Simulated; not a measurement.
A set of 12 reactions (ligand exchange), with CCSD(T)/CBS values in kJ/mol:

| reaction | ΔE |
| --- | --- |
| `CC[O][GeH]([F])[F]` + CH₃SH → `C[S][GeH]([F])[F]` + `CCO` | -5.1 |
| `[CH3][AlH][GeH3]` + `O[Si](F)(Cl)Cl` → `F[Si](Cl)(Cl)[O][GeH3]` + `[CH3][AlH2]` | -12.7 |
| `N#[C][AlH][OH]` + `N[SiH3]` → `[OH][AlH][NH][SiH3]` + `C#N` | -33.6 |
| `FC(F)(F)[O][GeH3]` + `N[SiH](O)O` → `O[SiH](O)[NH][GeH3]` + `OC(F)(F)F` | 22.2 |
| `N[SiH](N)[GeH3]` + NH₃ → `N[SiH](N)N` + GeH₄ | -59.5 |
| `NB(N)O[SiH3]` + `CO[AsH2]` → `CO[AsH][SiH3]` + `NB(N)O` | 78.9 |
| `BOCO` + `N=CO` → `BN=CO` + `OCO` | 35.1 |
| `CBN([SiH3])[SiH3]` + `C[N](C)[Y]([OH])[OH]` → `C[N](C)[Y]([OH])[O][SiH3]` + `CBN[SiH3]` | -76.0 |
| `Cl[SiH2][SnH3]` + `C[SiH](S)Cl` → `C[SiH](Cl)S[SiH2]Cl` + `[SnH4]` | -43.7 |
| `O=C[N]([AlH2])[SiH3]` + `OC[SiH2][SiH3]` → `[AlH2][O]C[SiH2][SiH3]` + `O=CN[SiH3]` | -47.0 |
| `[AlH2][SiH2][GeH3]` + `C[SiH2]N` → `C[SiH2][NH][GeH3]` + `[AlH2][SiH3]` | 16.8 |
| `FB[O][GeH3]` + `N[SiH2]S` → `N[SiH2][S][GeH3]` + `OBF` | -29.1 |

Program: an electronic-structure code. Geometries: PBE0-D4/def2-TZVP. ΔE: electronic, gas phase. CBS: MP2 limit from def2 TZ/QZ plus the TZ coupled-cluster correction, frozen cores. This one scheme is used for every species. DFT in def2-TZVPP. B3LYP here is the variant with VWN-RPA as its local correlation; programs differ in this. def2 core potentials past Kr. For As, Ge, Sn, Y outer-core shells are correlated without core-valence functions, which leaves a few kJ/mol of doubt a bond. Scalar relativity is left out up to krypton. Each species was taken in one conformer, which may not be the lowest.

(1) Give the mean, mean absolute and largest difference (level minus CCSD(T)/CBS, kJ/mol) for: PBE0-D4, ωB97X-V, PBE, r2SCAN, B3LYP, HF/def2-TZVPP, SCS-MP2/def2-TZVPP, CCSD/def2-TZVPP, CCSD(T)/def2-TZVPP, HF/def2-QZVPP, MP2/def2-QZVPP, HF/CBS(def2), MP2/CBS(def2), CCSD/CBS(def2). (An estimate is asked.)

The largest T1 diagnostic in the set is 0.015, for `O=C[N]([AlH2])[SiH3]` (customary mark 0.02).

CCSD(T)/CBS is a level of theory with its own doubt, and the functionals carry their triple-zeta basis error, so these figures describe this set and don't rank the functionals.

## Answers

(1) The program gave:
```tsv
level	mean	mean absolute	largest
PBE0-D4	-0.6	6.5	-12.0
ωB97X-V	-0.3	3.0	-6.4
PBE	1.3	10.1	20.4
r2SCAN	-0.6	4.1	-10.7
B3LYP	0.5	5.9	-10.8
HF/def2-TZVPP	-1.4	14.7	-25.2
SCS-MP2/def2-TZVPP	-1.6	6.5	-15.3
CCSD/def2-TZVPP	0.1	3.8	7.1
CCSD(T)/def2-TZVPP	-0.1	2.6	5.3
HF/def2-QZVPP	-1.4	15.8	-27.7
MP2/def2-QZVPP	-2.0	2.8	-7.6
HF/CBS(def2)	-1.3	16.0	-28.0
MP2/CBS(def2)	-1.9	2.5	-6.6
CCSD/CBS(def2)	0.1	1.9	-2.8
```

Wall-clock times of runs on species here (3 to 17 atoms): PBE0-D4/def2-TZVPP single point (48 runs), 0.3 to 17 s each on 2 to 4 threads, plus one NVIDIA H100 GPU for 7 of the runs; CCSD(T)/def2-QZVPP single point (13 runs), 3.1 s to 9.2 min each on 2 to 4 threads, plus one NVIDIA H100 GPU for 5 of the runs; PBE0-D4/def2-TZVP relaxation (48 runs), 1.3 s to 4 min each on 2 to 4 threads, plus one NVIDIA H100 GPU for 7 of the runs; PBE0-D4/def2-TZVP vibrational analysis (40 runs), 3.6 s to 13 min each on 2 to 4 threads, plus one NVIDIA H100 GPU for 4 of the runs. They ran on various AMD EPYC, Arm Neoverse and Intel Xeon processors (where recorded). Some hosts and some GPUs were shared, so the times are rough. The program was a development build.
